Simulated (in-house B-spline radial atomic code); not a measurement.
Binding energies in neutral meitnerium

NIST's tabulated ground configuration is [Rn] 5f14 6d7 7s2; each binding energy is the energy of the ion with one electron taken from that subshell, relaxed, less that of the parent. Level of theory: Dirac-Hartree-Fock, average of configuration, Fermi nucleus of rms radius 6.01962 fm; calculated with a radial B-spline atomic code at the basis-set limit. Energies include first-order Breit, QED and recoil terms.

```
subshell  X-ray name  binding energy (eV)   -ε (eV)  relaxation (eV)
      1s           K               177312  178806.2            128.4
      2s          L1              35782.1   36070.8             77.3
   2p1/2          L2              34715.5   35020.9             85.0
   2p3/2          L3                25541   25718.5             73.8
      3s          M1               9596.8    9689.4             46.1
   3p1/2          M2               9098.6    9194.8             48.4
   3p3/2          M3               6879.4    6943.6             42.3
      4s          N1               2736.4    2773.4             24.7
   4p1/2          N2               2497.7    2535.1             25.1
   4p3/2          N3               1868.1    1894.9             21.9
   4f5/2          N6                909.7     933.1             23.3
   4f7/2          N7                  880     902.4             22.9
      5s          O1                700.1     715.7             12.3
   5p1/2          O2                594.6     609.7             12.1
   5p3/2          O3                421.5     432.7             10.2
      6s          P1                123.6     128.9              4.6
   6p1/2          P2                85.76     90.54             4.23
   5f5/2           -                 58.7     65.91             7.46
   5f7/2           -                53.87     60.74             7.22
   6p3/2          P3                 51.5     54.50             2.91
      7s           -                 9.82     10.43             0.54
      6d           -                 8.93     10.39             1.49
```

Relaxation = -ε minus the binding energy without Breit, QED and recoil terms.

Emission lines follow as differences of binding energies, with λ = 12398.42 eV·Å / E:

```
 line       holes  energy (eV)  wavelength (Å)
 K-L3  1s → 2p3/2     151771.4        0.081691
 K-L2  1s → 2p1/2     142596.9        0.086947
 K-M3  1s → 3p3/2     170433.0        0.072747
L1-M3  2s → 3p3/2      28902.7         0.42897
L3-M1  2p3/2 → 3s      15944.2         0.77761
```

Task: What screening constant σ does Moseley's law, E = (3/4)·13.6057 eV·(Z - σ)², need for K-L3?

Result: σ = -12.96.

Moseley's non-relativistic formula needs a falling, then negative, screening constant for heavy elements, because relativity binds the 1s electron more strongly than the formula allows.

Task: What does it cost to remove both a 2s and a 4f5/2 electron?

Result: 36748 eV, which is 56 eV more than the two single binding energies together.

Task: What does it cost to remove both a 5f7/2 and a 6d electron?

Result: 74.19 eV, which is 11.39 eV more than the two single binding energies together.

Task: What does it cost to remove both a 5p1/2 and a 6d electron?

Result: 614.93 eV, which is 11.43 eV more than the two single binding energies together.

Timing: 41 timed runs behind this took 2 to 2.7 s of wall time each (median 2.3 s), on one thread (processor not recorded).
